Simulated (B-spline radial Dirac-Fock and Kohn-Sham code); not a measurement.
# Bh⁷⁷⁺: scattering cross sections and density moments

System: bohrium as Bh⁷⁷⁺ in the configuration [Ar] 3d10 4s2 (predicted ground configuration).

Input file task.json (cfg lists n, l and occupation; rrms is the nuclear radius in fm):

```json
{"items": [{
  "Z": 107,
  "q": 77,
  "cfg": [[1, 0, 2], [2, 0, 2], [2, 1, 6], [3, 0, 2], [3, 1, 6], [3, 2, 10], [4, 0, 2]],
  "A": 270,
  "rrms": 5.9733,
  "do": ["scatter"],
  "s": [0.0, 0.08, 0.1, 0.12, 0.14, 0.16, 0.19, 0.23, 0.27, 0.32, 0.37, 0.44, 0.52, 0.62, 0.73, 0.86, 1.02, 1.2, 1.42, 1.67, 1.98, 2.33, 2.76],
  "pz": [0, 0.1, 0.2, 0.3, 0.4, 0.5, 0.6, 0.8, 1.0, 1.2, 1.4, 1.6, 1.8, 2.0, 2.5, 3.0, 4.0, 5.0, 7.0, 10.0, 15.0, 20.0, 30.0, 40.0, 60.0, 100.0],
  "hv_scatter": [1000, 2000, 5000, 10000, 100000, 200000, 500000, 1000000]
}]}
```

Launch: `python xray_run.py task.json out`

Model: Dirac-Fock densities. Program: an atomic code on a B-spline grid.

* Sum of ⟨r⟩: 2.868 bohr
* Sum of ⟨r²⟩: 0.4069 bohr²
* Sum of ⟨1/r⟩: 848.80 per bohr
* Langevin diamagnetic susceptibility: -0.322 × 10⁻⁶ cm³/mol
* Lamb shielding (α²/3)Σ⟨1/r⟩: 15070 ppm

Coherent scattering is the Thomson cross section weighted by f₀², without anomalous dispersion; incoherent scattering is Klein-Nishina weighted by S. The Lamb formula is the non-relativistic shielding expression. Electron correlation is left out. A dash stands where the photon energy is too low for the impulse approximation behind that column.

```tsv
hν (keV)	coherent (b)	incoherent (b)	incoherent per electron (b)
1	598.3	–	–
2	597.2	–	–
5	589.1	–	–
10	562.1	–	–
100	90.79	8.034	0.268
200	30.93	9.067	0.302
500	6.354	7.795	0.260
1000	1.773	6.047	0.202
```

Incoherent scattering overtakes coherent scattering between 200 and 500 keV.

Values without a named source are computed, but for edge energies of neutral atoms, which are taken from tables.
